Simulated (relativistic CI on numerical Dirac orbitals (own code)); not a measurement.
**Sensitivity of the levels of Cn II to α and to the nuclear radius**

These numbers are calculated, not measured: Dirac-Coulomb-Breit CI, separate exchange-only KLI orbitals for each configuration, valence Slater integrals scaled by 0.85, P86 correlation energy added to each configuration, derivatives by finite differences, QED left out (own radial code, finite nucleus).

Configurations in the expansion (outside the closed core [Rn] 5f14): 6d10.7s, 6d9.7s2, 6d10.7p, 6d9.7s.7p, 6d10.7d. Double excitations out of closed p, d and f shells are left out; levels of such configurations are missing from the list, as are those of other unlisted configurations, and high levels can miss mixing partners.

With x = (α/α₀)² − 1 an excitation energy changes as ω = ω₀ + qx; K = 2q/ω₀ is the relative enhancement. Terms are leading LS components, so labels can repeat. The field-shift factor is F = δν/δ⟨r²⟩ for the transition from the lowest level.

Lowest level 6d9.7s2 2D_5/2.

| Level | ω₀ (cm⁻¹) | q (cm⁻¹) | K | F (GHz/fm²) |
| --- | --- | --- | --- | --- |
| 6d10.7s 2S_1/2 | 8348.7 | 162900 | 39 | -1150 |
| 6d9.7s2 2D_3/2 | 22925.4 | 13990 | 1.22 | 61.4 |
| 6d9.7s.7p 4P°_5/2 | 48583.5 | 52180 | 2.15 | -895 |
| 6d9.7s.7p 4F°_7/2 | 56408.6 | 61060 | 2.16 | -912 |
| 6d9.7s.7p 2F°_5/2 | 58838.7 | 66150 | 2.25 | -941 |
| 6d9.7s.7p 4D°_3/2 | 59859.1 | 64880 | 2.17 | -937 |
| 6d10.7p 2P°_1/2 | 67520.2 | 187300 | 5.55 | -1810 |
| 6d9.7s.7p 4F°_3/2 | 73461.3 | 68720 | 1.87 | -852 |
| 6d9.7s.7p 4F°_9/2 | 79518.3 | 124700 | 3.14 | -1050 |
| 6d9.7s.7p 2F°_5/2 | 82979.2 | 89620 | 2.16 | -947 |
| 6d9.7s.7p 4P°_3/2 | 83929.4 | 107100 | 2.55 | -999 |
| 6d9.7s.7p 4D°_1/2 | 84424.1 | 121200 | 2.87 | -1080 |
| 6d9.7s.7p 4D°_7/2 | 84981.0 | 126500 | 2.98 | -1050 |

Correlation outside the listed configurations is missing or only estimated: errors of thousands of cm⁻¹ between configurations and terms are usual at this charge. Rates and lifetimes follow the computed energies and can be off by large factors. The fine structure of a lone outer electron comes out too small, for d and f at times inverted, and misplaced configurations move strength between like terms.
